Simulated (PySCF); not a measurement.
Field gradients at the hydrogen positions

C₆H₁₀OSSi.
Atom-mapped SMILES: `[CH2:1]=[CH:2]/[CH:3]=[CH:4]/[Si@H:5]1[O:6][CH2:7][CH2:8][S:9]1` (hydrogens: H10, H11 on C1; H12 on C2; H13 on C3; H14 on C4; H15 on Si5; H16, H17 on C7; H18, H19 on C8)

Geometry (GFN2-xTB, Å), atoms numbered from 1 in this order:
```
atom  x, y, z in Å
C1     4.3919    0.5615   -0.3361
C2     3.2589   -0.1080   -0.1421
C3     1.9487    0.4697   -0.3270
C4     0.8052   -0.2007   -0.1592
Si5   -0.8762    0.5654   -0.4010
O6    -1.8561   -0.5622   -1.0559
C7    -3.1573   -0.6469   -0.5544
C8    -3.1492   -0.4826    0.9581
S9    -2.0380    0.8971    1.3919
H10    4.3881    1.5941   -0.6450
H11    5.3566    0.1057   -0.1937
H12    3.2860   -1.1452    0.1673
H13    1.9226    1.5093   -0.6259
H14    0.8637   -1.2414    0.1408
H15   -0.9135    1.8126   -1.1540
H16   -3.7731    0.1367   -1.0107
H17   -3.5621   -1.6244   -0.8335
H18   -2.7656   -1.3783    1.4463
H19   -4.1403   -0.2531    1.3417
```

Level: PBE0/pcSseg-1 (PySCF, non-relativistic); Q(2H) = 0.00286 b; rigid geometry, the same for H and D, with no vibrational averaging.

Problem. Rank these positions by the coupling χzz of a deuteron there, largest first.
A. H17 (methylene hydrogen)
B. H15 (Si–H hydrogen)
C. H14 (vinylic hydrogen)
D. H18 (methylene hydrogen)
E. H10 (vinylic hydrogen)
F. H19 (methylene hydrogen)

Solution. E (224 kHz), C (218 kHz), F (209 kHz), D (204 kHz), A (197 kHz), B (110 kHz).

Problem. Give the electric field gradient Vzz (the principal value of largest size), its asymmetry and the 2H coupling at each hydrogen.

Solution. 
| atom | bonded to | bond length (Å) | Vzz (au) | η | χzz (kHz) |
| --- | --- | --- | --- | --- | --- |
| H10 | C1 | 1.078 | 0.3339 | 0.05 | 224 |
| H11 | C1 | 1.076 | 0.3369 | 0.04 | 226 |
| H12 | C2 | 1.083 | 0.3211 | 0.07 | 216 |
| H13 | C3 | 1.082 | 0.3209 | 0.07 | 216 |
| H14 | C4 | 1.085 | 0.3238 | 0.05 | 218 |
| H15 | Si5 | 1.457 | 0.1636 | 0.03 | 110 |
| H16 | C7 | 1.096 | 0.2874 | 0.06 | 193 |
| H17 | C7 | 1.094 | 0.2931 | 0.05 | 197 |
| H18 | C8 | 1.090 | 0.3039 | 0.02 | 204 |
| H19 | C8 | 1.087 | 0.3118 | 0.03 | 209 |

Problem. Average by the element that carries the hydrogen.

Solution. on C: 212 kHz over 9 positions, mean bond length 1.086 Å; on Si: 110 kHz over 1 position, mean bond length 1.457 Å.

Problem. How does χzz go with the bond length over the 9 C–H bonds?

Solution. A straight-line fit has a slope of -16.7 kHz for each 0.01 Å, with a correlation coefficient of -0.99, over lengths from 1.076 to 1.096 Å. The longer bonds have the smaller couplings here.

Isolated species at its GFN2-xTB geometry (one conformer only). GFN2-xTB bond lengths can be off by several hundredths of an ångström, more for odd bonds, and the gradients follow them. These gradients aren't converged with respect to the basis.

These values come from a run that also computed NMR shieldings. On one thread, Arm Neoverse N1 (aarch64), no GPU, on a shared host, this took 77 s of wall time and 0.95 GiB of memory at its peak.
